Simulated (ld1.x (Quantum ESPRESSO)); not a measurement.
**arsenic RRKJ: all-electron and pseudo phase curves**

- Element: arsenic (As)
- Generator: ld1.x (Quantum ESPRESSO) 7.5
- Type: norm-conserving RRKJ (Kleinman–Bylander form)
- Functional: PBE
- Relativity: scalar-relativistic
- Frozen core: [Ar]
- Valence charge: 15
- Reference configuration: 3d10 4s2 4p3
- Partial waves: 4p (bound): rc 2.15 bohr; 3d (bound): rc 0.60 bohr; 4s (bound): rc 1.25 bohr
- Local potential: the s channel
- Core correction: Bessel-smoothed model core inside 0.55 bohr

The phase is arctan(r·u′/u) with u = r·R(r), unwrapped; energies in Ry, scanned from -5 to 5 Ry. A pole is an energy at which the radial function vanishes at the test radius. The pseudo phase is shifted by a multiple of π to meet the all-electron one at the reference energy, and phase errors are pseudo minus all-electron; the curves can meet again beyond the range given. Levels narrower than the energy grid can be missing from the lists of poles.

Q: For each channel, where are the poles, and over which energies does the pseudopotential scatter like the atom?

A:

```
channel  radius (bohr)  reference energy (Ry)  poles, all-electron  poles, pseudo  unbroken range about the reference energy with phases within 0.05 rad  phase error 1 Ry above the reference energy (rad)
      s           2.36                  -1.07                 0.12           0.10                                                              below 2.2                                             -0.003
      p           2.36                  -0.38                 1.42           1.47                                                              below 3.8                                             +0.003
      d           2.36                  -2.99          -2.96, 3.70    -2.96, 4.67                                                              below 0.1                                             +0.003
```

Phases in the s channel:

```tsv
E (Ry)	all-electron	pseudo
-5.00	1.347	1.346
-4.74	1.337	1.337
-4.48	1.327	1.327
-4.22	1.315	1.314
-3.96	1.301	1.300
-3.70	1.284	1.283
-3.44	1.263	1.262
-3.18	1.237	1.236
-2.92	1.204	1.203
-2.66	1.159	1.157
-2.40	1.093	1.091
-2.14	0.990	0.988
-1.88	0.807	0.805
-1.62	0.434	0.431
-1.36	-0.267	-0.268
-1.10	-0.901	-0.901
-0.84	-1.217	-1.217
-0.58	-1.377	-1.378
-0.32	-1.473	-1.474
-0.06	-1.537	-1.540
0.20	-1.585	-1.589
0.46	-1.623	-1.628
0.72	-1.656	-1.663
0.98	-1.686	-1.696
1.24	-1.715	-1.729
1.50	-1.745	-1.763
1.76	-1.776	-1.802
2.02	-1.811	-1.849
2.28	-1.852	-1.909
2.54	-1.901	-1.993
2.80	-1.964	-2.121
3.06	-2.050	-2.340
3.32	-2.172	-2.749
3.58	-2.360	-3.386
3.84	-2.660	-3.918
4.10	-3.098	-4.210
4.36	-3.566	-4.372
4.62	-3.913	-4.472
4.88	-4.131	-4.540
```

Cost: the run behind this took 2 s of wall time on one thread (processor not recorded).
